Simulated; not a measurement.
Values are calculated unless marked as measured or tabulated.
All-electron atom: Rg I in [Rn] 5f14 6d10 7s1 (a chosen configuration; the ground configuration is not known).

Code: a radial shooting solver on a logarithmic mesh with Libxc functionals. Model: scalar-relativistic Kohn-Sham, PBE, spin-polarised, spherical densities, finite nucleus; open shells are filled with parallel spins first (spin-orbit coupling, left out, can overturn this in heavy ions); Fermi nuclear charge, rms radius 6.05 fm (estimated from 0.836 A^(1/3) + 0.57 fm); hard spherical wall at 2.5 bohr.

Energy parts (eV):
total: -1245601.92
kinetic: 1636289.37
electron-nucleus: -3313022.93
Hartree: 449459.98
exchange-correlation: -18328.33

Orbitals (lengths in bohr, moments of r in powers of bohr; <r^-3> diverges for s and p1/2; r(max) is where P^2 peaks):
| orbital | occ. | eigenvalue (eV) | r(max) | <r^2> | <r^-3> | <r^4> |
|---|---|---|---|---|---|---|
| 1s up | 1 | -187440.6 | 0.005403 | 0.0001453 | - | 6.596e-08 |
| 1s down | 1 | -187440.5 | 0.005403 | 0.0001453 | - | 6.596e-08 |
| 2s up | 1 | -37947.60 | 0.03492 | 0.002114 | - | 8.079e-06 |
| 2s down | 1 | -37947.56 | 0.03492 | 0.002114 | - | 8.079e-06 |
| 2p up | 3 | -28692.85 | 0.03224 | 0.002181 | 111200 | 9.643e-06 |
| 2p down | 3 | -28692.82 | 0.03224 | 0.002181 | 111200 | 9.643e-06 |
| 3s up | 1 | -10109.39 | 0.1010 | 0.01374 | - | 0.0002874 |
| 3s down | 1 | -10109.36 | 0.1010 | 0.01374 | - | 0.0002874 |
| 3p up | 3 | -7636.982 | 0.1092 | 0.01640 | 29130 | 0.0004213 |
| 3p down | 3 | -7636.950 | 0.1092 | 0.01640 | 29130 | 0.0004213 |
| 3d up | 5 | -6104.669 | 0.09050 | 0.01400 | 2591 | 0.0003395 |
| 3d down | 5 | -6104.639 | 0.09050 | 0.01400 | 2591 | 0.0003395 |
| 4s up | 1 | -2838.308 | 0.2238 | 0.06145 | - | 0.005377 |
| 4s down | 1 | -2838.263 | 0.2238 | 0.06145 | - | 0.005377 |
| 4p up | 3 | -2038.117 | 0.2499 | 0.07746 | 8419 | 0.008661 |
| 4p down | 3 | -2038.066 | 0.2499 | 0.07746 | 8419 | 0.008661 |
| 4d up | 5 | -1455.008 | 0.2527 | 0.08359 | 705.3 | 0.01055 |
| 4d down | 5 | -1454.952 | 0.2527 | 0.08359 | 705.3 | 0.01055 |
| 4f up | 7 | -909.4212 | 0.2131 | 0.07582 | 165.4 | 0.009674 |
| 4f down | 7 | -909.3682 | 0.2131 | 0.07581 | 165.4 | 0.009673 |
| 5s up | 1 | -696.1123 | 0.4469 | 0.2383 | - | 0.07871 |
| 5s down | 1 | -696.0398 | 0.4469 | 0.2383 | - | 0.07870 |
| 5p up | 3 | -431.1499 | 0.5112 | 0.3195 | 2378 | 0.1436 |
| 5p down | 3 | -431.0685 | 0.5111 | 0.3195 | 2378 | 0.1436 |
| 5d up | 5 | -220.4406 | 0.5630 | 0.4136 | 174.6 | 0.2516 |
| 5d down | 5 | -220.3300 | 0.5629 | 0.4135 | 174.7 | 0.2515 |
| 6s up | 1 | -92.9524 | 0.8960 | 1.036 | - | 1.507 |
| 6s down | 1 | -92.7833 | 0.8963 | 1.035 | - | 1.501 |
| 5f up | 7 | -28.2684 | 0.6280 | 0.6413 | 28.54 | 0.6984 |
| 5f down | 7 | -28.1253 | 0.6278 | 0.6404 | 28.57 | 0.6953 |
| 6p up | 3 | -25.8406 | 1.103 | 1.586 | 434.4 | 3.393 |
| 6p down | 3 | -25.5475 | 1.102 | 1.578 | 436.8 | 3.362 |
| 6d up | 5 | 27.3780 | 1.408 | 2.207 | 25.93 | 6.114 |
| 6d down | 5 | 27.9746 | 1.401 | 2.196 | 26.25 | 6.061 |
| 7s up | 1 | 41.3841 | 1.742 | 2.732 | - | 9.163 |
| 7s down | 0 | 42.3634 | 1.741 | 2.729 | - | 9.147 |
| 6f up | 0 | 79.3952 | 1.707 | 2.689 | 6.847 | 8.813 |
| 6f down | 0 | 80.2814 | 1.703 | 2.682 | 6.894 | 8.777 |
| 7p up | 0 | 81.0811 | 1.883 | 2.758 | 385.1 | 9.878 |
| 7p down | 0 | 81.9800 | 1.882 | 2.763 | 382.8 | 9.902 |
| 7d up | 0 | 133.0458 | 1.984 | 2.612 | 44.50 | 9.522 |
| 7d down | 0 | 133.6758 | 1.984 | 2.622 | 44.22 | 9.571 |

The highest occupied level is 7s up at 41.384 eV. The electron density at the nucleus is 3.697e+07 e/bohr^3 (large components only).

The run behind this took 0.37 s of wall time on one thread (processor not recorded).
